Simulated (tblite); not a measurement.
Species: C6H7NO (charge -1 and doublet state).
Geometry (GFN2-xTB, Å), atoms numbered from 1 in this order:
```
atom  x, y, z in Å
C1    -2.313    0.820    0.552
C2    -1.890   -0.514   -0.002
C3    -0.645   -0.791   -0.378
C4     0.344   -1.671   -0.986
C5     0.708   -0.395   -0.488
N6     1.641    0.487   -0.083
C7     2.999    0.377   -0.167
O8     3.778    1.314    0.137
H9    -2.805    0.715    1.527
H10   -3.022    1.330   -0.112
H11   -1.447    1.467    0.680
H12   -2.678   -1.253   -0.109
H13    0.667   -2.670   -0.726
H14    1.316    1.393    0.241
H15    3.339   -0.601   -0.533
```

Calculated harmonic vibrations of the isolated species, GFN2-xTB (tblite), most abundant isotopes, no scaling. Against measured fundamentals such values can be off by several per cent, at times by over 20. One conformer, not necessarily the lowest. Open shells enter through the occupations alone, without spin polarisation, and single modes of such species can be off by tens of per cent.

Harmonic wavenumbers (cm⁻¹): 70.6, 87.0, 113.8, 151.0, 172.7, 194.6, 249.9, 364.3, 408.3, 440.9, 544.4, 564.8, 611.2, 683.9, 747.0, 812.6, 889.9, 984.0, 1034.9, 1044.1, 1102.2, 1112.6, 1146.5, 1270.5, 1316.5, 1334.0, 1400.6, 1503.5, 1519.9, 1562.5, 1629.3, 1928.3, 2819.0, 2870.6, 2911.0, 2939.2, 2979.4, 3013.4, 3335.2.

A = 4678, B = 994.2, C = 826.7 MHz; mass 109.053 u (most abundant isotopes); point group C1, symmetry number 1; spin multiplicity 2.

Question: What is the zero-point energy?

Answer: Half the sum of the wavenumbers: 23932 cm⁻¹ = 68.42 kcal/mol.

Question: Entropy at 350 K, 1 bar (ideal gas, RRHO, classical rotation)?

Answer: Translation 40.80, rotation 29.29, vibration 30.42, spin (R ln 2) 1.38: S = 101.9 cal/(mol K).

Question: And Cp and H(350 K) − H(0)?

Answer: Cp = 38.10 cal/(mol K), of which vibrations give 30.15 (their classical limit is 39 R = 77.5); H(350 K) − H(0) = 8.38 kcal/mol without the zero-point energy, 5.60 from vibrations.

Question: Which modes carry the vibrational entropy at 350 K?

Answer: 70.6 cm⁻¹: 4.45; 87.0 cm⁻¹: 4.04; 113.8 cm⁻¹: 3.51; 151.0 cm⁻¹: 2.97; 172.7 cm⁻¹: 2.71; 194.6 cm⁻¹: 2.48 cal/(mol K); the other 33 give 10.25 together.

Question: How do the functions run with temperature in this model?

Answer: 
| T (K) | S (cal/(mol K)) | Cp (cal/(mol K)) | H − H(0) (kcal/mol) | G − H(0) (kcal/mol) | ln q(vib) |
| --- | --- | --- | --- | --- | --- |
| 100 | 68.7 | 18.3 | 1.26 | -5.62 | 1.31 |
| 200 | 84.0 | 26.6 | 3.51 | -13.30 | 3.73 |
| 300 | 96.3 | 34.4 | 6.56 | -22.33 | 6.10 |
| 500 | 117.2 | 47.7 | 14.84 | -43.74 | 10.63 |
| 800 | 142.6 | 60.6 | 31.25 | -82.85 | 16.85 |
| 1000 | 156.8 | 66.1 | 43.95 | -112.83 | 20.61 |

q(vib) and H(0) count from the zero-point level.

Question: Blend soft modes into free rotors: weight 1/[1 + (100 cm⁻¹/ν̃)⁴] for the oscillator and the rest for a rotor with moment μB/(μ + B), μ = h/(8π²ν), B = 10⁻⁴⁴ kg m². What vibrational entropy results?

Answer: 28.67 cal/(mol K) in place of 30.42, which changes −T·S at 350 K by +0.61 kcal/mol.

Hindered rotation and anharmonicity are outside this model. Other conformers, if any are populated, would add a mixing term that is left out. The structure is chiral; the term R ln 2 for an equal mix with its mirror image is left out.

Run time: the GFN2-xTB harmonic vibrations run behind this (15 atoms in its input) took 1.4 s of wall time on one thread of Intel Xeon at 2.5 GHz, with a peak memory of 0.18 GiB. The host was shared with other jobs, which can slow a run.
